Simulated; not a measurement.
Results of a calculation; reference values are marked as such.
All-electron atom: K III in [Ne] 3s2 3p4 3d1 (not the ground configuration).

Code: a radial shooting solver on a logarithmic mesh with Libxc functionals. Model: non-relativistic Kohn-Sham, revTPSS, spin-unpolarised, spherical densities, point nucleus; meta-GGA in the generalised Kohn-Sham scheme.

Energy parts (Ry):
part                       energy
total                 -1194.99101
kinetic                1193.75263
electron-nucleus      -2805.75758
Hartree                 481.83403
exchange-correlation    -64.82009

Orbitals (lengths in bohr, moments of r in powers of bohr; r(max) is where P^2 peaks; r(90%) holds 90 % of the orbital's charge):
orbital,occ.,eigenvalue (Ry),r(90%),<r^4>,r(max)
1s,2,-260.5649,0.145,0.0002038,0.05350
2s,2,-27.89894,0.605,0.05689,0.3191
2p,6,-22.58435,0.579,0.04859,0.2631
3s,2,-4.29073,1.84,4.850,1.065
3p,4,-3.01752,2.05,7.519,1.121
3d,1,-1.20780,2.97,33.73,1.279

The highest occupied level is 3d at -16.433 eV. The density falls to 0.001 e/bohr^3 at r = 3.30 bohr.

The calculation behind this took 0.06 s of wall time on one thread of Arm Neoverse V2. The host was shared with other jobs, which can slow a run.
